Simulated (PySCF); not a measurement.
Geometry:
| atom | x (Å) | y (Å) | z (Å) |
| --- | --- | --- | --- |
| Zr1 | -1.542 | -0.178 | -1.412 |
| O2 | -1.850 | -0.018 | 0.448 |
| C3 | -1.910 | 0.136 | 1.834 |
| C4 | -0.538 | 0.034 | 2.465 |
| H5 | -2.369 | 1.115 | 2.060 |
| H6 | -2.583 | -0.638 | 2.244 |
| H7 | -0.605 | 0.161 | 3.556 |
| H8 | -0.087 | -0.948 | 2.259 |
| H9 | 0.132 | 0.812 | 2.068 |
| O10 | 0.304 | -0.064 | -1.803 |
| C11 | 1.681 | 0.021 | -2.008 |
| C12 | 2.439 | 0.032 | -0.699 |
| H13 | 1.996 | -0.835 | -2.631 |
| H14 | 1.894 | 0.937 | -2.588 |
| H15 | 3.522 | 0.097 | -0.881 |
| H16 | 2.141 | 0.894 | -0.083 |
| H17 | 2.239 | -0.887 | -0.127 |
| Cl18 | -2.628 | 1.629 | -2.490 |
| Cl19 | -2.300 | -2.306 | -2.126 |

Geometry: PBE0-D3(BJ)/def2-SVP; GIAO absolute shieldings from PySCF, gas phase, scalar relativity only through the core potential, averaged over equivalent atoms.

At PBE0/pcSseg-1 (def2-TZVP on Zr) (240 basis functions, 65 s wall time on 1 thread of an Arm Neoverse V2, shared host):
```
               atoms  σ (ppm)
              O2/O10     53.6
              C3/C11    111.3
              C4/C12    162.7
       H5/H6/H13/H14    27.07
H7/H8/H9/H15/H16/H17    29.91
           Cl18/Cl19    575.6
```

Q: Estimate the result of repeating the calculation with KT2/pcSseg-1 (def2-TZVP on Zr).

A: 
```tsv
atoms	σ at KT2/pcSseg-1 (def2-TZVP on Zr)	change
O2/O10	35.3	-18.3
C3/C11	107.4	-3.9
C4/C12	161.0	-1.7
H5/H6/H13/H14	26.75	-0.32
H7/H8/H9/H15/H16/H17	29.81	-0.10
Cl18/Cl19	540.4	-35.2
```

The largest change is at Cl18/Cl19 (chlorine bonded to Zr). Cost: 240 basis functions, 64 s wall time on 1 thread of an Arm Neoverse V2, shared host.

Zr is described by an effective core potential, so it has no shielding of its own here; spin–orbit effects on the atoms bonded to it, which can be large, are absent, and the values of these neighbours are rough.
